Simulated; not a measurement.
Born–Oppenheimer molecular dynamics of FH₆NOZn (10 atoms, charge 0, multiplicity 1). It starts at the highest image of a converged band, a first-order saddle point between two minima.

Method: RKS B3LYP/def2-SVP.

```yaml
ensemble: NVE (velocity Verlet)
time_step: 0.5 fs
steps_asked: 150
starting_velocities_drawn_for: 300 K
seed: 3537
```

Frames 1 fs apart, positions in Å, forces in eV/Å.

Velocities at 5 fs (Å/ps):

```
Zn -0.02 -0.23 0.27
H -22.80 -12.75 -1.68
O -0.05 1.59 -0.49
H 4.15 4.40 -3.93
N 1.60 0.01 -0.98
H -16.79 -8.00 9.58
F 1.35 0.08 -1.01
H -1.80 7.56 10.21
H -27.43 0.93 -13.24
H 19.24 -4.58 21.80
```

```xyz
10
Properties=species:S:1:pos:R:3:forces:R:3 time_fs=5 energy_less_start_eV=0.139 T=166
Zn 0.391 -0.544 -0.606 -0.14 0.16 -0.17
H 1.014 -0.505 1.103 0.20 -0.14 0.49
O 1.293 -1.595 -1.741 0.23 -0.11 0.09
H -0.880 0.995 0.840 0.38 0.41 -0.46
N -1.102 0.668 -0.334 -1.33 0.33 -0.18
H 0.549 0.079 1.566 -0.12 0.16 -0.49
F -0.337 1.127 1.893 -0.06 -0.13 0.39
H 2.059 -1.961 -1.273 -0.03 -0.06 -0.19
H -1.345 1.415 -1.016 0.72 -0.25 0.50
H -2.014 0.201 -0.269 0.16 -0.36 0.03
10
Properties=species:S:1:pos:R:3:forces:R:3 time_fs=6 energy_less_start_eV=0.162 T=144
Zn 0.391 -0.544 -0.605 -0.14 0.17 -0.18
H 0.992 -0.519 1.104 0.19 -0.13 0.52
O 1.293 -1.593 -1.741 0.28 -0.14 0.11
H -0.874 1.001 0.833 0.37 0.42 -0.50
N -1.101 0.668 -0.335 -1.05 0.85 -0.44
H 0.532 0.072 1.573 -0.11 0.16 -0.52
F -0.335 1.127 1.892 -0.04 -0.14 0.42
H 2.057 -1.954 -1.264 -0.06 -0.06 -0.23
H -1.369 1.414 -1.026 0.84 -0.56 0.77
H -1.995 0.194 -0.247 -0.29 -0.57 0.04
10
Properties=species:S:1:pos:R:3:forces:R:3 time_fs=7 energy_less_start_eV=0.161 T=146
Zn 0.391 -0.545 -0.605 -0.13 0.18 -0.16
H 0.972 -0.534 1.110 0.18 -0.14 0.51
O 1.293 -1.592 -1.742 0.28 -0.13 0.10
H -0.865 1.012 0.823 0.32 0.39 -0.52
N -1.100 0.669 -0.337 -0.80 1.00 -0.45
H 0.513 0.067 1.576 -0.10 0.18 -0.50
F -0.334 1.127 1.891 -0.01 -0.14 0.42
H 2.054 -1.947 -1.257 -0.03 -0.08 -0.23
H -1.385 1.408 -1.030 0.83 -0.61 0.78
H -1.978 0.182 -0.225 -0.54 -0.65 0.06
10
Properties=species:S:1:pos:R:3:forces:R:3 time_fs=8 energy_less_start_eV=0.130 T=175
Zn 0.391 -0.545 -0.605 -0.11 0.18 -0.13
H 0.954 -0.550 1.120 0.16 -0.15 0.44
O 1.293 -1.590 -1.742 0.23 -0.10 0.06
H -0.852 1.026 0.807 0.23 0.33 -0.51
N -1.100 0.670 -0.339 -0.70 0.70 -0.17
H 0.494 0.062 1.573 -0.10 0.20 -0.43
F -0.333 1.127 1.891 0.03 -0.14 0.39
H 2.051 -1.941 -1.252 0.04 -0.12 -0.21
H -1.393 1.397 -1.025 0.68 -0.38 0.52
H -1.966 0.164 -0.202 -0.46 -0.52 0.03
10
Properties=species:S:1:pos:R:3:forces:R:3 time_fs=9 energy_less_start_eV=0.092 T=211
Zn 0.390 -0.545 -0.605 -0.08 0.17 -0.08
H 0.937 -0.567 1.135 0.14 -0.16 0.34
O 1.294 -1.589 -1.742 0.16 -0.06 0.01
H -0.837 1.043 0.786 0.12 0.24 -0.49
N -1.101 0.672 -0.340 -0.69 0.01 0.39
H 0.474 0.060 1.567 -0.09 0.22 -0.33
F -0.331 1.127 1.891 0.07 -0.13 0.34
H 2.049 -1.936 -1.249 0.12 -0.17 -0.16
H -1.394 1.381 -1.017 0.39 0.07 0.02
H -1.959 0.141 -0.178 -0.14 -0.21 -0.04
10
Properties=species:S:1:pos:R:3:forces:R:3 time_fs=10 energy_less_start_eV=0.075 T=227
Zn 0.390 -0.545 -0.605 -0.03 0.15 -0.01
H 0.921 -0.586 1.153 0.10 -0.15 0.21
O 1.294 -1.588 -1.743 0.10 -0.03 -0.03
H -0.822 1.063 0.760 -0.01 0.13 -0.45
N -1.102 0.674 -0.342 -0.67 -0.81 1.05
H 0.453 0.060 1.557 -0.08 0.24 -0.21
F -0.330 1.127 1.890 0.13 -0.12 0.28
H 2.048 -1.933 -1.248 0.17 -0.19 -0.13
H -1.392 1.367 -1.008 0.04 0.59 -0.56
H -1.952 0.116 -0.156 0.24 0.19 -0.15
10
Properties=species:S:1:pos:R:3:forces:R:3 time_fs=11 energy_less_start_eV=0.075 T=228
Zn 0.390 -0.545 -0.604 0.04 0.12 0.08
H 0.907 -0.606 1.173 0.04 -0.11 0.07
O 1.295 -1.587 -1.743 0.10 -0.03 -0.04
H -0.806 1.084 0.731 -0.15 0.00 -0.39
N -1.103 0.675 -0.343 -0.59 -1.33 1.46
H 0.431 0.063 1.545 -0.06 0.25 -0.07
F -0.329 1.126 1.890 0.20 -0.13 0.21
H 2.048 -1.931 -1.248 0.17 -0.19 -0.13
H -1.390 1.358 -1.004 -0.23 0.89 -0.95
H -1.944 0.093 -0.135 0.49 0.53 -0.24
10
Properties=species:S:1:pos:R:3:forces:R:3 time_fs=12 energy_less_start_eV=0.068 T=235
Zn 0.390 -0.545 -0.604 0.12 0.06 0.18
H 0.892 -0.628 1.194 -0.04 -0.04 -0.07
O 1.296 -1.585 -1.743 0.14 -0.04 -0.04
H -0.792 1.105 0.697 -0.29 -0.11 -0.31
N -1.105 0.676 -0.342 -0.49 -1.24 1.33
H 0.408 0.067 1.532 -0.04 0.25 0.08
F -0.327 1.126 1.891 0.29 -0.17 0.15
H 2.050 -1.932 -1.249 0.11 -0.16 -0.15
H -1.389 1.358 -1.009 -0.31 0.73 -0.89
H -1.931 0.075 -0.116 0.50 0.73 -0.29
10
Properties=species:S:1:pos:R:3:forces:R:3 time_fs=13 energy_less_start_eV=0.056 T=246
Zn 0.390 -0.545 -0.604 0.22 -0.01 0.28
H 0.878 -0.649 1.214 -0.13 0.06 -0.21
O 1.296 -1.584 -1.744 0.20 -0.07 -0.03
H -0.780 1.125 0.661 -0.40 -0.19 -0.20
N -1.108 0.675 -0.341 -0.35 -0.58 0.68
H 0.385 0.074 1.521 -0.02 0.25 0.24
F -0.325 1.126 1.891 0.39 -0.22 0.09
H 2.053 -1.934 -1.252 0.03 -0.12 -0.18
H -1.392 1.364 -1.022 -0.21 0.18 -0.43
H -1.913 0.063 -0.099 0.27 0.72 -0.25
10
Properties=species:S:1:pos:R:3:forces:R:3 time_fs=14 energy_less_start_eV=0.062 T=240
Zn 0.390 -0.545 -0.604 0.33 -0.10 0.39
H 0.862 -0.670 1.232 -0.21 0.16 -0.34
O 1.297 -1.583 -1.744 0.25 -0.09 -0.03
H -0.772 1.143 0.623 -0.47 -0.22 -0.04
N -1.110 0.674 -0.340 -0.11 0.30 -0.24
H 0.362 0.084 1.511 -0.01 0.27 0.40
F -0.324 1.125 1.891 0.49 -0.31 0.05
H 2.057 -1.937 -1.256 -0.05 -0.07 -0.20
H -1.397 1.372 -1.040 -0.06 -0.46 0.14
H -1.893 0.059 -0.085 -0.16 0.53 -0.13
10
Properties=species:S:1:pos:R:3:forces:R:3 time_fs=15 energy_less_start_eV=0.089 T=215
Zn 0.390 -0.545 -0.603 0.44 -0.20 0.51
H 0.844 -0.690 1.246 -0.27 0.24 -0.47
O 1.298 -1.582 -1.744 0.25 -0.09 -0.07
H -0.769 1.159 0.584 -0.46 -0.18 0.18
N -1.113 0.674 -0.338 0.18 1.04 -1.13
H 0.339 0.096 1.506 -0.03 0.31 0.55
F -0.321 1.124 1.891 0.58 -0.41 0.03
H 2.060 -1.941 -1.262 -0.09 -0.05 -0.19
H -1.402 1.375 -1.056 0.04 -0.91 0.55
H -1.874 0.059 -0.073 -0.65 0.24 0.03
10
Properties=species:S:1:pos:R:3:forces:R:3 time_fs=16 energy_less_start_eV=0.108 T=197
Zn 0.390 -0.545 -0.603 0.54 -0.30 0.63
H 0.823 -0.707 1.257 -0.31 0.30 -0.58
O 1.300 -1.581 -1.745 0.20 -0.06 -0.14
H -0.770 1.173 0.548 -0.39 -0.07 0.46
N -1.115 0.674 -0.338 0.37 1.35 -1.79
H 0.315 0.111 1.506 -0.07 0.39 0.67
F -0.319 1.123 1.892 0.66 -0.51 0.03
H 2.062 -1.945 -1.270 -0.07 -0.04 -0.14
H -1.407 1.371 -1.067 0.05 -1.05 0.69
H -1.861 0.062 -0.060 -0.99 0.00 0.17
```

Of the whole run (75 fs, mean temperature of the second half 596 K): The conserved energy stayed within 0.38 meV per atom of its start (net change 0.1 meV per atom), so the integration is sound. The kinetic energy rose, since the run started high on the potential surface and went downhill. It ends in pieces (FH + H2OZn + H3N), so much of that is their flight and rotation, not heat. A run of 0.075 ps of so small a system gives no equilibrium averages. The orbitals stay closed-shell, which can raise the energy where a bond breaks towards radicals; this wasn't checked here.

Run time: 8 min on 2 threads of Intel(R) Xeon(R) Platinum 8259CL CPU @ 2.50GHz (Skylake/Cascade Lake) (shared host), peak memory 0.24 GiB.
